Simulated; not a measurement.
Reactions of CH3F2Ga (`F[CH2][GaH][F]`).

Program: an electronic-structure code. Geometries: PBE0-D4/def2-TZVP. ΔE: electronic, gas phase. CBS: MP2 limit from def2 TZ/QZ plus the TZ coupled-cluster correction, frozen cores. This one scheme is used for every species. Functionals use def2-TZVPP. Elements past krypton have def2 core potentials. For Ga, I, Se outer-core shells are correlated without core-valence functions, which leaves a few kJ/mol of doubt a bond. Scalar relativity is left out up to krypton. Each species was taken in one conformer, which may not be the lowest. Close contacts that the SMILES don't draw, and that count in the energies: S···Ga 2.77 Å in `[F][GaH][CH2]S`.

```tsv
reaction	PBE0-D4 (kJ/mol)	B2PLYP (kJ/mol)	ωB97X-V (kJ/mol)
`F[CH2][GaH][F]` + `B[Se][SiH2]C` → `[CH3][GaH][CH2]F` + `B[Se][SiH2]F`	-13	-17	-14
`F[CH2][GaH][F]` + `C[SeH]` → `C[Se][GaH][F]` + `CF`	-137	-135	-130
`F[CH2][GaH][F]` + `FC(F)C(F)(F)F` → `FCC(F)(F)C(F)(F)F` + `[F][GaH2]`	2	6	-3
`F[CH2][GaH][F]` + `O[BH][GaH2]` → `[F][GaH][GaH2]` + `OBCF`	-94	-93	-90
`F[CH2][GaH][F]` + `F[SiH3]` → `[F][GaH][F]` + `FC[SiH3]`	31	34	31
`F[CH2][GaH][F]` + `ClCI` → `[F][GaH][I]` + `FCCCl`	-194	-192	-194
`F[CH2][GaH][F]` + `CC(C)[NH][AlH][F]` → `CC(C)[NH][GaH][F]` + `F[CH2][AlH][F]`	47	49	48
`F[CH2][GaH][F]` + `[SiH3]CSCS` → `[F][GaH][CH2]S` + `FCSC[SiH3]`	-37	-34	-34
`F[CH2][GaH][F]` + `FCCl` → `[F][GaH][Cl]` + `FCCF`	-179	-182	-182
`F[CH2][GaH][F]` + `CCCl` → `CC(Cl)CF` + `[F][GaH2]`	-5	-3	-9
```

Q: Give the CCSD(T)/CBS values in the same order. (An estimate is asked.)

A: the program gave: -23, -137, 4, -89, 39, -189, 45, -36, -181, -5 kJ/mol.

Largest T1 diagnostic: 0.015, for `[F][GaH][F]`.

Wall times of runs on species here (4 to 15 atoms): PBE0-D4/def2-TZVPP single point (30 runs), 0.55 to 22 s each on 2 to 4 threads, plus one NVIDIA H100 GPU for 3 of the runs; PBE0-D4/def2-TZVP vibrational analysis (23 runs), 7.5 s to 3.9 min each on 2 to 4 threads, plus one NVIDIA H100 GPU for one of the runs. They ran on various AMD EPYC, Arm Neoverse and Intel Xeon processors (where recorded). Some hosts and some GPUs were shared with other jobs. The program was a development build.
